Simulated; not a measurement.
The numbers below are computed, except where a source is named.
Be+, configuration [He] 2s1. Level of theory: scalar-relativistic Kohn-Sham, PBE, spin-unpolarised, spherical densities, finite nucleus; Fermi nuclear charge, rms radius 2.519 fm; without spin polarisation the odd electron is poorly described (a radial shooting solver on a logarithmic mesh with Libxc functionals).

Local quantities along the radius. ELF = 1/(1 + alpha^2) is the electron localisation function; alpha = (tau - tau_W)/tau_unif compares the Pauli kinetic energy density with that of the uniform gas; r v_xc is r times the local exchange-correlation potential (hartree bohr). tau is taken from the large components.

r (bohr),ELF,alpha,r v_xc
0.01893,1.000,1.193e-06,-0.08799
0.0233,1.000,1.875e-06,-0.1012
0.02846,1.000,2.924e-06,-0.1163
0.03505,1.000,4.699e-06,-0.1350
0.0428,1.000,7.521e-06,-0.1561
0.0527,1.000,0.00001248,-0.1819
0.06437,1.000,0.00002074,-0.2104
0.07925,1.000,0.00003610,-0.2441
0.09758,1.000,0.00006488,-0.2818
0.1192,1.000,0.0001183,-0.3211
0.1467,1.000,0.0002315,-0.3641
0.1792,1.000,0.0004663,-0.4057
0.2207,1.000,0.001035,-0.4462
0.2695,1.000,0.002414,-0.4789
0.3318,1.000,0.006451,-0.5011
0.4053,1.000,0.01869,-0.5059
0.499,0.996,0.06550,-0.4894
0.6144,0.932,0.2711,-0.4553
0.7504,0.413,1.192,-0.4266
0.9239,0.044,4.688,-0.4206
1.128,0.020,6.995,-0.3313
1.389,0.134,2.542,-0.3952
1.697,0.819,0.4701,-0.5014
2.089,0.996,0.06701,-0.5444
2.552,1.000,0.009386,-0.5084
3.142,1.000,0.001043,-0.4371
3.869,1.000,0.00008929,-0.3935
4.725,1.000,6.002e-06,-0.3396
5.818,1.000,2.347e-07,-0.2315
7.106,1.000,6.120e-09,-0.1255

On this mesh the ELF has minima near r = 1.1 bohr, which separate the shells.

Self-consistent cycle (total energy in hartree, residual of the potential): 1: -14.242420, 1e+00; 2: -14.263870, 7e-01; 3: -14.281831, 2e-02; 4: -14.281892, 4e-03; 5: -14.281895, 8e-04; 6: -14.281895, 6e-05; 7: -14.281895, 1e-05; 8: -14.281895, 9e-07; 9: -14.281895, 3e-08; 10: -14.281895, 1e-08; 11: -14.281895, 7e-09; 12: -14.281895, 1e-09.

Run time: the calculation behind this took 0.03 s (wall time) on one thread of Arm Neoverse V2. The host was shared with other jobs.
